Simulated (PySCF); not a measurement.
ThN from Hartree–Fock to correlated methods

State: doublet, about 0.4 electrons in the 5f shell (Mulliken). Set-up: PySCF, spin-free X2C with a Gaussian nucleus, basis sets Th ANO-RCC-VDZP, N ANO-RCC-VDZP. De refers to Th (6d2 7s2) + N in their high-spin ground configurations, without counterpoise correction. The functionals are run spin-unrestricted. A positive dipole means Th(−)N(+).

```json
{"Level": "ROHF", "Re (Å)": "1.828", "ωe (cm⁻¹)": "1041", "De (eV)": "n/a", "μ (D)": "-5.96", "CPU s a point (SCF and correlation, without the integrals)": "1.2"}
{"Level": "ROHF-MP2", "Re (Å)": "1.888", "ωe (cm⁻¹)": "868", "De (eV)": "n/a", "μ (D)": "n/a", "CPU s a point (SCF and correlation, without the integrals)": "2.3"}
{"Level": "ROHF-SCS-MP2", "Re (Å)": "1.883", "ωe (cm⁻¹)": "881", "De (eV)": "n/a", "μ (D)": "n/a", "CPU s a point (SCF and correlation, without the integrals)": "n/a"}
{"Level": "PBE", "Re (Å)": "1.877", "ωe (cm⁻¹)": "904", "De (eV)": "6.81", "μ (D)": "-4.95", "CPU s a point (SCF and correlation, without the integrals)": "5.3"}
{"Level": "r²SCAN", "Re (Å)": "1.868", "ωe (cm⁻¹)": "927", "De (eV)": "n/a", "μ (D)": "-5.04", "CPU s a point (SCF and correlation, without the integrals)": "6.8"}
{"Level": "PBE0", "Re (Å)": "1.852", "ωe (cm⁻¹)": "963", "De (eV)": "6.16", "μ (D)": "-5.27", "CPU s a point (SCF and correlation, without the integrals)": "12"}
{"Level": "r²SCAN0", "Re (Å)": "1.849", "ωe (cm⁻¹)": "972", "De (eV)": "5.57", "μ (D)": "-5.33", "CPU s a point (SCF and correlation, without the integrals)": "8.2"}
{"Level": "M06-2X", "Re (Å)": "1.852", "ωe (cm⁻¹)": "993", "De (eV)": "5.73", "μ (D)": "-5.49", "CPU s a point (SCF and correlation, without the integrals)": "8.8"}
{"Level": "CAM-B3LYP", "Re (Å)": "1.845", "ωe (cm⁻¹)": "992", "De (eV)": "6.07", "μ (D)": "-5.63", "CPU s a point (SCF and correlation, without the integrals)": "79"}
```

The bond length runs from 1.828 Å (ROHF) to 1.888 Å (ROHF-MP2). De spans 5.57 eV (r²SCAN0, hybrid meta-GGA) to 6.81 eV (PBE, GGA).

Correlated steps freeze 35 core orbitals. These are scalar-relativistic numbers at best; spin–orbit coupling would shift them, the dissociation energy most. With d or f electrons several states lie close, and the lowest PBE0 determinant need not be the measured ground state.

The whole job (state search and all levels along the bond) took about 21 min on 2 threads of Arm Neoverse V2 (shared host), peak memory 2.9 GiB.
